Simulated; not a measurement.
Harmonic frequencies (cm⁻¹) at PBE0-D4/def2-TZVP from the program: 29, 150, 194, 319, 517, 534, 555, 598, 1038, 1091, 1297, 1364, 1820, 1839, 3047.

(1) Which molecule is it?
A. `F[CH](F)[InH2]`
B. `F[CH2][InH][F]`
C. `[F][GeH2][GaH2]`
D. `[CH3][In]([F])[F]`

## Answers

(1) A.

Wall times of runs on species here: PBE0-D4/def2-TZVP vibrational analysis (4 runs), 59 to 99 s each. They ran on 2 to 4 threads of various AMD EPYC and Arm Neoverse processors. Shared hosts; development build.
